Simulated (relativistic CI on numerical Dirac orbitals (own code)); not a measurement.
Pa⁴⁰⁺: q coefficients and field-shift factors

Method of calculation: Dirac-Coulomb-Breit CI, separate exchange-only KLI orbitals for each configuration, derivatives by finite differences, unscaled Slater integrals, QED left out (own radial code, finite nucleus).

Configurations in the expansion (outside the closed core [Ar] 3d10 4p6 4d10): 4s2 4f5, 4s2 4f4 5s, 4s2 4f3 5s2, 4s 4f4 5s2, 4f5 5s2. Levels of other configurations are missing.

With x = (α/α₀)² − 1 an excitation energy changes as ω = ω₀ + qx; K = 2q/ω₀ is the relative enhancement. Terms are leading LS components, so labels can repeat. The field-shift factor is F = δν/δ⟨r²⟩ for the transition from the lowest level.

Lowest level 4s2 4f5 4G°_5/2.

```csv
Level,ω₀ (cm⁻¹),q (cm⁻¹),F (GHz/fm²)
4s2 4f5 6H°_7/2,70114.5,94730,8.87
4s2 4f5 6H°_5/2,83264.5,89160,8.7
4s2 4f5 6F°_3/2,89391.0,90980,8.97
4s2 4f5 6F°_1/2,100359.8,99980,9.91
4s2 4f5 6H°_9/2,106937.6,114500,11.2
4s2 4f5 2L°_15/2,112163.1,82560,8.96
4s2 4f5 6H°_11/2,121906.2,105900,10.9
4s2 4f5 4I°_13/2,128040.6,99850,10.6
4s2 4f5 6F°_7/2,128669.7,123600,12.4
4s2 4f5 6F°_9/2,150181.0,122000,12.7
4s2 4f5 6F°_5/2,167350.1,134200,14
4s2 4f5 4G°_11/2,172021.6,133900,14.1
4s2 4f5 4I°_9/2,180365.2,164600,16.7
4s2 4f5 6H°_5/2,182292.3,166900,16.8
4s2 4f5 4M°_15/2,185014.0,182900,18.3
4s2 4f5 4F°_3/2,188151.0,178600,17.9
4s2 4f5 4K°_11/2,189729.9,175900,17.8
4s2 4f5 6H°_13/2,192507.5,187200,18.8
4s2 4f5 6P°_3/2,194886.4,115600,13.1
4s2 4f5 2P°_1/2,199498.9,168900,17.3
4s2 4f5 4M°_17/2,201922.3,175000,18.1
4s2 4f5 4H°_7/2,205601.9,162400,17
4s2 4f5 4G°_7/2,212824.5,177600,18.4
```

At this charge energies of transitions that change n are usually good to better than 1 %, and those within a shell (Δn = 0) to a few per cent. Terms inside the open d or f shell come out 10 to 20 % too wide with unscaled integrals.

(1) Which transition from the lowest level has the largest |K|?

## Answers

(1) 4s2 4f5 6H°_7/2 at 70114.5 cm⁻¹, K = 2.7.
